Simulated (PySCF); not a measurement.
**Deuteron quadrupole couplings in `CC[C@H](C)N1CC1`**

C6H13N.
Structure used (PBE0-D3(BJ)/def2-SVP), in Å, numbered top down from 1:
```xyz
20
C6H13N angstrom
C     -2.3482   -0.9245    0.2259
C     -0.9831   -0.9153   -0.4419
C     -0.0554    0.2055    0.0194
C     -0.5821    1.5919   -0.3106
N      1.2381    0.0309   -0.6181
C      2.1596   -0.8941   -0.0112
C      2.3904    0.5707    0.0554
H     -2.9362   -1.7992   -0.0899
H     -2.2593   -0.9657    1.3238
H     -2.9376   -0.0292   -0.0242
H     -0.4738   -1.8751   -0.2508
H     -1.0868   -0.8419   -1.5378
H      0.0500    0.1266    1.1284
H      0.1341    2.3652    0.0058
H     -0.7309    1.6926   -1.3968
H     -1.5371    1.7920    0.1959
H      2.7416   -1.5256   -0.6909
H      1.8547   -1.3871    0.9224
H      2.2379    1.0480    1.0334
H      3.1472    1.0521   -0.5733
```

Level: PBE0/pcSseg-1 (PySCF, non-relativistic); Q(2H) = 0.00286 b; rigid geometry, the same for H and D, with no vibrational averaging.

Task: Rank these positions by the coupling χzz of a deuteron there, largest first.
A. H20 (methylene hydrogen)
B. H14 (methyl hydrogen)
C. H13 (methine hydrogen)
D. H12 (methylene hydrogen)

Result: A (201 kHz), B (197 kHz), D (191 kHz), C (172 kHz).

Task: Tabulate Vzz, the asymmetry η and χzz = 234.96 MHz × Q × Vzz for every hydrogen position.

Result: 
```tsv
atom	bonded to	bond length (Å)	Vzz (au)	η	χzz (kHz)
H8	C1	1.100	0.2939	0.02	197
H9	C1	1.102	0.2897	0.02	195
H10	C1	1.101	0.2919	0.02	196
H11	C2	1.103	0.2845	0.03	191
H12	C2	1.103	0.2840	0.01	191
H13	C3	1.117	0.2560	0.06	172
H14	C4	1.101	0.2929	0.03	197
H15	C4	1.101	0.2910	0.02	196
H16	C4	1.099	0.2947	0.02	198
H17	C6	1.095	0.2990	0.06	201
H18	C6	1.099	0.2917	0.08	196
H19	C7	1.099	0.2917	0.08	196
H20	C7	1.095	0.2990	0.06	201
```

Task: How does χzz go with the bond length over the 13 C–H bonds?

Result: A straight-line fit has a slope of -13.5 kHz for each 0.01 Å, with a correlation coefficient of -0.98, over lengths from 1.095 to 1.117 Å. The longer bonds have the smaller couplings here.

Task: A static deuteron (I = 1) shows a doublet split by (3/2)χ, (3/4)χ(1 + η) and (3/4)χ(1 − η) with the field along z, y and x of the gradient. What are these for H17?

Result: With |χ| = 201.0 kHz and η = 0.062: 301, 160 and 141 kHz, to first order and without motion.

The structure is a single PBE0-D3(BJ)/def2-SVP conformer in the gas phase; no vibrational or solvent corrections. With a basis this small, the couplings can be 20 % off.

The PBE0/pcSseg-1 NMR shielding run behind this (20 atoms in its input) took 27 s of wall time on one thread (processor not recorded).
